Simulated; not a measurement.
The same molecule with X = Ti, Zr, Hf. PBE0-D4/def2-TZVP geometries, multiplicity 1. Each molecule was computed in one conformer, which needn't be the lowest.

Elements past krypton have def2 core potentials. Scalar relativity is left out up to krypton.

```tsv
X	molecule	mean X–Cl bond length / Å	mean X–O bond length / Å	HOMO energy (PBE0/def2-TZVPP) / eV	size of the dipole moment (ωB97M-V/def2-TZVPP) / D	HOMO energy (B3LYP/def2-TZVPP) / eV
Zr	`CC(C)[O][Zr]([Cl])([Cl])[O]C(C)C`	2.371	1.887	-8.43	4.50	-8.18
Hf	`CC(C)[O][Hf]([Cl])([Cl])[O]C(C)C`	2.368	1.891	-8.37	4.37	-8.13
```

(1) Give the row for X = Ti, `CC(C)[O][Ti]([Cl])([Cl])[O]C(C)C`. (An estimate is asked.)

Results:

(1) The program gave:
```json
{"X": "Ti", "molecule": "`CC(C)[O][Ti]([Cl])([Cl])[O]C(C)C`", "mean X–Cl bond length / Å": "2.218", "mean X–O bond length / Å": "1.743", "HOMO energy (PBE0/def2-TZVPP) / eV": "-8.41", "size of the dipole moment (ωB97M-V/def2-TZVPP) / D": "4.50", "HOMO energy (B3LYP/def2-TZVPP) / eV": "-8.14"}
```

From Ti to Hf the mean X–Cl bond length isn't monotonic: highest at Zr, lowest at Ti; the mean X–O bond length rises at each step, by 0.148 Å in all; the HOMO energy (PBE0/def2-TZVPP) isn't monotonic: highest at Hf, lowest at Zr; the HOMO energy (B3LYP/def2-TZVPP) hardly changes. Dipoles are sizes alone, and their direction can turn along the series.

B3LYP here is the variant with VWN-RPA as its local correlation; programs differ in this.

Wall-clock times of runs on species here (25 atoms): PBE0-D4/def2-TZVPP single point (3 runs), 2 to 8 s each; B97M-V/def2-TZVPP single point (3 runs), 2.9 to 8.5 s each; wB97M-V/def2-TZVPP single point (3 runs), 4.4 to 9 s each; PBE0-D4/def2-TZVP relaxation (3 runs), 37 to 83 s each. They ran on one NVIDIA H100 GPU, with 11 threads of AMD EPYC 7R13. The hosts were shared, and the program was a development build.
